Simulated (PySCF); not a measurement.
C2H4BF2N, SMILES C(/F)=C/B(F)N. Heavy atoms are numbered as in [NH2:1][B:2]([F:3])/[CH:4]=[CH:5]\[F:6]. Hydrogens are named by the atom that carries them.

Geometry: PBE-D3(BJ)/def2-SVP. The structure was generated by enumeration; whether it is a known compound was not checked. One conformer was computed; it need not be the lowest.

Level of theory: PBE/def2-TZVP (PySCF).

ESP charges are fitted to the potential on shells at 1.4 to 2.0 van der Waals radii. Atomic charges (e), one atom of each kind:

| atom | meta-Löwdin | IAO | ESP fit | Löwdin | Mulliken |
|---|---|---|---|---|---|
| N1 (NH2) | -0.46 | -0.57 | -1.10 | 0.07 | -0.44 |
| B2 | 0.35 | 0.45 | 0.86 | -0.85 | 0.35 |
| F3 | -0.30 | -0.33 | -0.33 | 0.30 | -0.25 |
| C4 (CH) | -0.29 | -0.36 | -0.63 | -0.12 | -0.31 |
| C5 (CH) | 0.18 | 0.16 | 0.16 | -0.25 | 0.11 |
| F6 | -0.25 | -0.25 | -0.16 | 0.17 | -0.17 |
| H on N1 | 0.24 | 0.28 | 0.43 | 0.19 | 0.23 |
| H on C4 | 0.15 | 0.18 | 0.21 | 0.17 | 0.12 |
| H on C5 | 0.12 | 0.15 | 0.13 | 0.13 | 0.12 |

Computed Mayer and Wiberg (Löwdin basis) orders of the bonds:
```csv
bond,Mayer,Wiberg
N1–B2,1.38,1.84
B2–F3,1.16,1.99
B2–C4,1.03,1.19
C4–C5,1.81,2.03
C5–F6,1.05,1.73
```
